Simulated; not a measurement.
Computed with an electronic-structure code on PBE0-D4/def2-TZVP structures; ΔE is electronic, products minus reactants. CCSD(T)/CBS adds triple-zeta CCSD(T) − MP2 to the extrapolated MP2 energy (def2 sets, frozen cores). This one scheme is used for every species. DFT in def2-TZVPP. B3LYP here is the variant with VWN-RPA as its local correlation; programs differ in this. Each species was taken in one conformer, which may not be the lowest.

Reaction (substitution at a C–C bond): `CC(=O)[SiH2]N` + `C#CO` → `C#COC` + `N[SiH2]C=O`

(1) Is it downhill or uphill in electronic energy at CCSD(T)/CBS, and by how much? (Estimate.)

(2) What do these levels give: r2SCAN-D4, ωB97X-V, ωB97M-V, B3LYP, HF/def2-TZVPP, MP2/def2-TZVPP, SCS-MP2/def2-TZVPP, CCSD/def2-TZVPP, CCSD(T)/def2-TZVPP, HF/def2-QZVPP, HF/CBS(def2), MP2/CBS(def2)? (Estimate.)

Largest T1 diagnostic among the species: 0.014.

Results:

(1) The program gave: Uphill: ΔE = +74.3 kJ/mol.

(2) The program gave: r2SCAN-D4 76.1, ωB97X-V 70.7, ωB97M-V 73.7, B3LYP 66.9, HF/def2-TZVPP 61.6, MP2/def2-TZVPP 75.4, SCS-MP2/def2-TZVPP 69.0, CCSD/def2-TZVPP 70.9, CCSD(T)/def2-TZVPP 71.9, HF/def2-QZVPP 61.5, HF/CBS(def2) 61.5, MP2/CBS(def2) 77.8 kJ/mol.

In def2-TZVPP, CCSD(T) changes the Hartree–Fock value by +10.4 kJ/mol (the triples alone add +1.0 kJ/mol) and MP2 changes it by +13.8 kJ/mol.

Wall-clock times of runs on species here (5 to 12 atoms): PBE0-D4/def2-TZVPP single point (4 runs), 0.45 to 3.8 s each; CCSD(T)/def2-TZVPP single point (4 runs), 2.7 s to 2.6 min each. They ran on 2 to 4 threads of Arm Neoverse V1 or Arm Neoverse V2 (where recorded). Some hosts were shared with other jobs. The program was a development build.
